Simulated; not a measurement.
Species: Sb V. Configuration: [Kr] 4d10 5s0.75 6s0.25 (fractional occupations, a model configuration).

All-electron calculation, Dirac Kohn-Sham, PBE, spin-unpolarised, spherical densities, finite nucleus; Fermi nuclear charge, rms radius 4.6802 fm. Program: a radial shooting solver on a logarithmic mesh with Libxc functionals.

Energy parts (hartree):
part                        energy
total                  -6479.64333
kinetic                 6837.27297
electron-nucleus      -15657.34664
Hartree                 2509.80182
exchange-correlation    -169.37147

Orbitals (lengths in bohr, moments of r in powers of bohr; <r^-3> diverges for s and p1/2):
orbital  occ.  eigenvalue (hartree)  <r^-3>
1s1/2       2             -1114.547       -
2s1/2       2             -170.9453       -
2p1/2       2             -160.0371       -
2p3/2       4             -150.7825    4597
3s1/2       2             -34.83549       -
3p1/2       2             -30.37563       -
3p3/2       4             -28.66773   865.5
3d3/2       4             -20.79196   136.8
3d5/2       6             -20.43701   127.3
4s1/2       2              -7.09290       -
4p1/2       2              -5.58296       -
4p3/2       4              -5.26619   160.6
4d3/2       4              -2.86835   18.53
4d5/2       6              -2.82140   17.08
5s1/2    0.75              -1.86648       -
5p1/2       0              -1.49522       -
5p3/2       0              -1.45072   22.76
5d3/2       0              -0.94260   2.230
5d5/2       0              -0.93694   2.087
6s1/2    0.25              -0.85601       -

The highest occupied level is 6s1/2 at -23.293 eV. The configuration is held as typed, so some empty levels lie below it. Summed over all electrons, <r^2> = 27.90 bohr^2, which gives a Langevin (diamagnetic) susceptibility term of -22.1 x 10^-6 cm^3/mol. The electron density at the nucleus is 2.089e+05 e/bohr^3. The density falls to 0.001 e/bohr^3 at r = 3.33 bohr.

Time and hardware: the calculation behind this took 0.19 s on one thread of Arm Neoverse N1. The host was shared with other jobs, which can slow a run.
